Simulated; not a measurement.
Reactions of BrClH$_{3}$NSi (`N[SiH](Cl)Br`).

Program: an electronic-structure code. Geometries: PBE0-D4/def2-TZVP. ΔE: electronic, gas phase. CCSD(T)/CBS adds triple-zeta CCSD(T) − MP2 to the extrapolated MP2 energy (def2 sets, frozen cores). This one scheme is used for every species. DFT in def2-TZVPP. For Br outer-core shells are correlated without core-valence functions, which leaves a few kJ/mol of doubt a bond. Scalar relativity is left out up to krypton. Each species was taken in one conformer, which may not be the lowest.

```
                                                       reaction  ωB97M-V (kcal/mol)  CCSD(T)/CBS(def2) (kcal/mol)
`N[SiH](Cl)Br` + `N[SiH](F)S` → `N[Si@H](F)S[Si@@H](N)Cl` + HBr                 7.0                           7.3
                     `N[SiH](Cl)Br` + H₂O → `N[SiH](O)Br` + HCl                -2.3                          -1.7
                  `N[SiH](Cl)Br` + CH₃OH → `CO[SiH](N)Br` + HCl                -2.6                          -2.7
                `N[SiH](Cl)Br` + `C=C` → `C=C[SiH](Cl)Br` + NH₃                13.3                          12.6
               `N[SiH](Cl)Br` + SiH₄ → `N[SiH]([SiH3])Cl` + HBr                25.1                          24.3
         `N[SiH](Cl)Br` + `c1cocn1` → `Cl[SiH2]Br` + `Nc1ncco1`                21.5                          22.8
    `N[SiH](Cl)Br` + `CO[SiH2]N` → `N[SiH2]O[SiH](N)Cl` + `CBr`               -17.1                         -17.6
                    `N[SiH](Cl)Br` + CH₄ → `C[SiH](Cl)Br` + NH₃                14.0                          13.7
               `N[SiH](Cl)Br` + SiH₄ → `N[SiH]([SiH3])Br` + HCl                25.7                          24.2
                     `N[SiH](Cl)Br` + H₂O → `N[SiH](O)Cl` + HBr                -3.9                          -2.8
```

Largest T1 diagnostic: 0.014, for `c1cocn1`.

Wall-clock times of runs on species here (2 to 13 atoms): PBE0-D4/def2-TZVPP single point (24 runs), 0.2 to 12 s each on 2 to 4 threads, plus one NVIDIA H100 GPU for 2 of the runs; PBE0-D4/def2-TZVP vibrational analysis (19 runs), 0.8 s to 3.4 min each on 2 to 4 threads. They ran on various AMD EPYC, Arm Neoverse and Intel Xeon processors (where recorded). Some hosts and some GPUs were shared with other jobs. The program was a development build.
